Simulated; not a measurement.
`OC(O)[SiH2][SiH3]` + H–F → `F[SiH2][SiH3]` + `OCO`  (ligand exchange at the Si–C bond)

Program: an electronic-structure code. Geometries: PBE0-D4/def2-TZVP. ΔE: electronic, gas phase. CBS: MP2 limit from def2 TZ/QZ plus the TZ coupled-cluster correction, frozen cores. This one scheme is used for every species. Functionals use def2-TZVPP. B3LYP here is the variant with VWN-RPA as its local correlation; programs differ in this. One conformer a species, not always the lowest.

```tsv
level	ΔE (kcal/mol)	difference from CCSD(T)/CBS
PBE-D4	-32.0	3.0
r2SCAN-D4	-35.7	-0.7
PBE0-D4	-33.4	1.6
B3LYP-D4	-36.0	-1.0
ωB97X-V	-36.0	-1.0
ωB97M-V	-35.4	-0.4
B2PLYP	-37.9	-2.9
PBE	-33.8	1.2
r2SCAN	-36.2	-1.2
PBE0	-35.0	0.0
B3LYP	-38.8	-3.8
HF/def2-TZVPP	-44.1	-9.1
MP2/def2-TZVPP	-35.2	-0.2
SCS-MP2/def2-TZVPP	-37.2	-2.2
CCSD/def2-TZVPP	-36.5	-1.5
CCSD(T)/def2-TZVPP	-35.1	-0.1
HF/def2-QZVPP	-44.7	-9.7
MP2/def2-QZVPP	-35.4	-0.4
SCS-MP2/def2-QZVPP	-37.3	-2.3
HF/CBS(def2)	-44.8	-9.8
MP2/CBS(def2)	-35.1	-0.1
CCSD/CBS(def2)	-36.4	-1.4
CCSD(T)/CBS	-35.0	0
```

Largest T1 diagnostic among the species: 0.013.

In def2-TZVPP, CCSD(T) changes the Hartree–Fock value by +9.0 kcal/mol (the triples alone add +1.4 kcal/mol) and MP2 changes it by +8.9 kcal/mol. The D4 term adds +2.9 kcal/mol with B3LYP and +1.6 kcal/mol with PBE0; it sums over pairs of atoms, weighted by their polarisabilities, and B3LYP, whose exchange is more repulsive, gets the larger term.

CCSD(T)/CBS has its own doubt, a few kJ/mol and more with outer-core shells, so smaller differences from it don't rank the levels.

Wall-clock times of runs on species here (2 to 13 atoms): PBE-D4/def2-TZVPP single point (4 runs), 0.2 to 3.5 s each; r2SCAN-D4/def2-TZVPP single point (4 runs), 0.5 to 6.5 s each; wB97M-V/def2-TZVPP single point (4 runs), 0.55 to 17 s each; MP2/def2-QZVPP single point (2 runs), 8.5 to 41 s each. They ran on 2 to 4 threads of AMD EPYC 7R13 or Arm Neoverse V1 (where recorded). Some hosts were shared, and the program was a development build.
